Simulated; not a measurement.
The berkelium ion Bk2+, 95 electrons, occupied as [Rn] 5f8 7s1 (not the ground configuration).

Method: scalar-relativistic Kohn-Sham, BLYP, spin-polarised, spherical densities, finite nucleus; open shells are filled with parallel spins first (spin-orbit coupling, left out, can overturn this in heavy ions); Fermi nuclear charge, rms radius 5.82 fm (estimated from 0.836 A^(1/3) + 0.57 fm); computed with a radial shooting solver on a logarithmic mesh with Libxc functionals.

Energy parts (eV):
| part | energy |
|---|---|
| total | -872092.64 |
| kinetic | 1048816.64 |
| electron-nucleus | -2227043.12 |
| Hartree | 320300.87 |
| exchange-correlation | -14167.03 |

Orbitals (lengths in bohr, moments of r in powers of bohr; r(90%) holds 90 % of the orbital's charge):
[
 {"orbital": "1s up", "occ.": "1", "eigenvalue (eV)": "-132088.7", "<r>": "0.01260", "<1/r>": "135.3", "r(90%)": "0.0235", "<r^4>": "1.471e-07"},
 {"orbital": "1s down", "occ.": "1", "eigenvalue (eV)": "-132088.7", "<r>": "0.01260", "<1/r>": "135.3", "r(90%)": "0.0235", "<r^4>": "1.471e-07"},
 {"orbital": "2s up", "occ.": "1", "eigenvalue (eV)": "-25229.50", "<r>": "0.05284", "<1/r>": "31.93", "r(90%)": "0.0828", "<r^4>": "0.00001959"},
 {"orbital": "2s down", "occ.": "1", "eigenvalue (eV)": "-25229.47", "<r>": "0.05284", "<1/r>": "31.93", "r(90%)": "0.0828", "<r^4>": "0.00001959"},
 {"orbital": "2p up", "occ.": "3", "eigenvalue (eV)": "-20563.27", "<r>": "0.04999", "<1/r>": "25.86", "r(90%)": "0.0819", "<r^4>": "0.00001886"},
 {"orbital": "2p down", "occ.": "3", "eigenvalue (eV)": "-20563.24", "<r>": "0.04999", "<1/r>": "25.86", "r(90%)": "0.0819", "<r^4>": "0.00001886"},
 {"orbital": "3s up", "occ.": "1", "eigenvalue (eV)": "-6492.559", "<r>": "0.1365", "<1/r>": "11.71", "r(90%)": "0.201", "<r^4>": "0.0006891"},
 {"orbital": "3s down", "occ.": "1", "eigenvalue (eV)": "-6491.793", "<r>": "0.1365", "<1/r>": "11.71", "r(90%)": "0.201", "<r^4>": "0.0006890"},
 {"orbital": "3p up", "occ.": "3", "eigenvalue (eV)": "-5212.948", "<r>": "0.1419", "<1/r>": "10.02", "r(90%)": "0.212", "<r^4>": "0.0008568"},
 {"orbital": "3p down", "occ.": "3", "eigenvalue (eV)": "-5212.140", "<r>": "0.1419", "<1/r>": "10.02", "r(90%)": "0.212", "<r^4>": "0.0008566"},
 {"orbital": "3d up", "occ.": "5", "eigenvalue (eV)": "-4189.125", "<r>": "0.1295", "<1/r>": "9.237", "r(90%)": "0.200", "<r^4>": "0.0006665"},
 {"orbital": "3d down", "occ.": "5", "eigenvalue (eV)": "-4188.488", "<r>": "0.1295", "<1/r>": "9.237", "r(90%)": "0.200", "<r^4>": "0.0006664"},
 {"orbital": "4s up", "occ.": "1", "eigenvalue (eV)": "-1718.804", "<r>": "0.2939", "<1/r>": "5.129", "r(90%)": "0.420", "<r^4>": "0.01354"},
 {"orbital": "4s down", "occ.": "1", "eigenvalue (eV)": "-1718.303", "<r>": "0.2939", "<1/r>": "5.128", "r(90%)": "0.420", "<r^4>": "0.01355"},
 {"orbital": "4p up", "occ.": "3", "eigenvalue (eV)": "-1301.533", "<r>": "0.3188", "<1/r>": "4.448", "r(90%)": "0.460", "<r^4>": "0.01933"},
 {"orbital": "4p down", "occ.": "3", "eigenvalue (eV)": "-1301.114", "<r>": "0.3188", "<1/r>": "4.448", "r(90%)": "0.460", "<r^4>": "0.01932"},
 {"orbital": "4d up", "occ.": "5", "eigenvalue (eV)": "-912.0527", "<r>": "0.3298", "<1/r>": "4.016", "r(90%)": "0.487", "<r^4>": "0.02391"},
 {"orbital": "4d down", "occ.": "5", "eigenvalue (eV)": "-911.5861", "<r>": "0.3298", "<1/r>": "4.016", "r(90%)": "0.487", "<r^4>": "0.02387"},
 {"orbital": "4f up", "occ.": "7", "eigenvalue (eV)": "-510.8052", "<r>": "0.3215", "<1/r>": "3.677", "r(90%)": "0.495", "<r^4>": "0.02530"},
 {"orbital": "4f down", "occ.": "7", "eigenvalue (eV)": "-510.0666", "<r>": "0.3214", "<1/r>": "3.678", "r(90%)": "0.494", "<r^4>": "0.02522"},
 {"orbital": "5s up", "occ.": "1", "eigenvalue (eV)": "-406.2588", "<r>": "0.6016", "<1/r>": "2.353", "r(90%)": "0.848", "<r^4>": "0.2284"},
 {"orbital": "5s down", "occ.": "1", "eigenvalue (eV)": "-403.8741", "<r>": "0.6003", "<1/r>": "2.360", "r(90%)": "0.846", "<r^4>": "0.2264"},
 {"orbital": "5p up", "occ.": "3", "eigenvalue (eV)": "-274.0668", "<r>": "0.6800", "<1/r>": "2.012", "r(90%)": "0.966", "<r^4>": "0.3825"},
 {"orbital": "5p down", "occ.": "3", "eigenvalue (eV)": "-271.0071", "<r>": "0.6782", "<1/r>": "2.019", "r(90%)": "0.963", "<r^4>": "0.3790"},
 {"orbital": "5d up", "occ.": "5", "eigenvalue (eV)": "-143.1506", "<r>": "0.7885", "<1/r>": "1.685", "r(90%)": "1.14", "<r^4>": "0.7471"},
 {"orbital": "5d down", "occ.": "5", "eigenvalue (eV)": "-139.5531", "<r>": "0.7867", "<1/r>": "1.691", "r(90%)": "1.14", "<r^4>": "0.7441"},
 {"orbital": "6s up", "occ.": "1", "eigenvalue (eV)": "-74.6853", "<r>": "1.311", "<1/r>": "1.012", "r(90%)": "1.86", "<r^4>": "5.268"},
 {"orbital": "6s down", "occ.": "1", "eigenvalue (eV)": "-71.4860", "<r>": "1.322", "<1/r>": "1.001", "r(90%)": "1.88", "<r^4>": "5.481"},
 {"orbital": "6p up", "occ.": "3", "eigenvalue (eV)": "-42.8081", "<r>": "1.628", "<1/r>": "0.7947", "r(90%)": "2.35", "<r^4>": "13.21"},
 {"orbital": "6p down", "occ.": "3", "eigenvalue (eV)": "-40.4486", "<r>": "1.652", "<1/r>": "0.7805", "r(90%)": "2.39", "<r^4>": "14.11"},
 {"orbital": "5f up", "occ.": "7", "eigenvalue (eV)": "-24.3513", "<r>": "1.160", "<1/r>": "1.143", "r(90%)": "1.84", "<r^4>": "5.483"},
 {"orbital": "5f down", "occ.": "1", "eigenvalue (eV)": "-20.8645", "<r>": "1.191", "<1/r>": "1.125", "r(90%)": "1.92", "<r^4>": "6.578"},
 {"orbital": "7s up", "occ.": "1", "eigenvalue (eV)": "-17.3778", "<r>": "3.195", "<1/r>": "0.3926", "r(90%)": "4.53", "<r^4>": "183.3"},
 {"orbital": "7s down", "occ.": "0", "eigenvalue (eV)": "-16.4129", "<r>": "3.258", "<1/r>": "0.3849", "r(90%)": "4.63", "<r^4>": "199.5"}
]

The highest occupied level is 7s up at -17.378 eV. The density falls to 0.001 e/bohr^3 at r = 4.20 bohr. The spin density at the nucleus is 341.6 e/bohr^3 (1s 1.1, 2s -2.9, 3s -22.7, 4s 21.7, 5s -83.3, 6s 66.8, 7s 360.9).

Timing: the calculation behind this took 0.39 s (wall time) on one thread (processor not recorded).
